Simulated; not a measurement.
# Telling isomers of BFGeH2O apart by their spectra

These gas-phase data were calculated for one isomer of BFGeH2O at r2SCAN-D4/def2-SVP (harmonic, unscaled wavenumbers; equilibrium rotational constants with average atomic masses):

* rotational constants: 11.25, 3.218, 2.56 GHz
* all wavenumbers above 1500 cm⁻¹: 2614, 2521

Candidates:

(1) `F[B]1[O][GeH2]1`, a singlet
(2) `FB[O][GeH]`, a singlet
(3) `B[O][Ge][F]`, a singlet

Q: Assign the data to one candidate and say why.

A: Candidate (3). The band at 2614 cm⁻¹ lies where the B–H stretch is expected; (1) has no mode between 2350 and 2900 cm⁻¹. 2 modes lie between 2350 and 2900 cm⁻¹, one for each B–H bond, while (2) has 1.

The same quantities for all candidates:

|  | rotational constants (GHz) | wavenumbers above 1500 cm⁻¹ | E above the lowest, r2SCAN-D4/def2-SVP (kcal/mol) |
| --- | --- | --- | --- |
| (1) | 15.1, 2.725, 2.377 | 2154, 2137, 1658 | 12.0 |
| (2) | 27.94, 1.8, 1.725 | 2636, 1888 | 0.0 |
| (3) | 11.25, 3.218, 2.56 | 2614, 2521 | 6.4 |

Each candidate is one conformer. Programs: an electronic-structure code.

Run times: 6 timed runs behind this (inputs of 6 atoms) needed 2.6 to 52 s of wall time each (median 37 s), on one thread of Intel Xeon 6975P-C (Granite Rapids). The hosts were shared with other jobs. The program was a development build.
